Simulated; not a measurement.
The gradient vanishes at this geometry of CH4N (point group Cs).

```xyz
6

C     -0.6696     0.0500    -0.1147
N      0.6874    -0.0505     0.1955
H     -1.2741    -0.8417     0.0431
H     -1.1319     1.0256     0.0259
H      1.2578     0.7446    -0.0827
H      1.1305    -0.9278    -0.0673
```
Charge 0, spin multiplicity 2.

**Question.** Minimum or saddle, according to PBE/def2-TZVP, unrestricted as run?

**Answer.** Minimum. Harmonic wavenumbers (cm⁻¹): 437, 576, 674, 912, 1209, 1284, 1430, 1598, 3085, 3194, 3443, 3546. At this point <S²> = 0.75.
